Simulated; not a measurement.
All-electron atom: Cm35+ in [Kr] 4d10 4f14 5s1. Method: scalar-relativistic Kohn-Sham, exchange-only LDA, spin-polarised, spherical densities, point nucleus; open shells are filled with parallel spins first (spin-orbit coupling, left out, can overturn this in heavy ions); computed with a radial shooting solver on a logarithmic mesh with Libxc functionals.

Normalised radial functions P(r) = r R(r), r in bohr:

r            4d up   4f up  5s down
0.0007654   0.0000  0.0000   0.1677
0.0009887   0.0001  0.0000   0.1957
0.001287    0.0001  0.0000   0.2274
0.001663    0.0003  0.0000   0.2600
0.002148    0.0006  0.0000   0.2926
0.002775    0.0011  0.0000   0.3224
0.003585    0.0021  0.0000   0.3449
0.00463     0.0041  0.0000   0.3535
0.006029    0.0082  0.0001   0.3387
0.007788    0.0158  0.0002   0.2907
0.01006     0.0301  0.0005   0.1995
0.013       0.0565  0.0013   0.0593
0.01679     0.1036  0.0032  -0.1240
0.02169     0.1843  0.0078  -0.3234
0.02801     0.3145  0.0185  -0.4820
0.03648     0.5147  0.0431  -0.5148
0.04712     0.7690  0.0938  -0.3381
0.06086     1.0366  0.1931   0.0527
0.07862     1.2045  0.3712   0.5134
0.1016      1.0987  0.6559   0.7380
0.1312      0.5661  1.0471   0.4332
0.1708     -0.3990  1.4927  -0.3677
0.2207     -1.3978  1.8164  -0.9967
0.285      -1.9534  1.8636  -0.7497
0.3682     -1.7969  1.5674   0.3784
0.4756     -1.1469  1.0387   1.4618
0.6144     -0.4895  0.5079   1.5900
0.8        -0.1213  0.1591   0.8931
1.033      -0.0165  0.0300   0.2704
1.335      -0.0010  0.0028   0.0394
1.724      0.0000  0.0001   0.0023

4d up: eigenvalue -1898.3 eV, 1 radial node at r = 0.155 bohr, <r> = 0.327 bohr, 90 % of the charge inside 0.481 bohr. 4f up: eigenvalue -1508.3 eV, 0 radial nodes, <r> = 0.314 bohr, 90 % of the charge inside 0.478 bohr. 5s down (empty): eigenvalue -1319.1 eV, 4 radial nodes at r = 0.0142, 0.0591, 0.153, 0.342 bohr, <r> = 0.559 bohr, 90 % of the charge inside 0.778 bohr.

The calculation behind this took 0.32 s of wall time on one thread (processor not recorded).
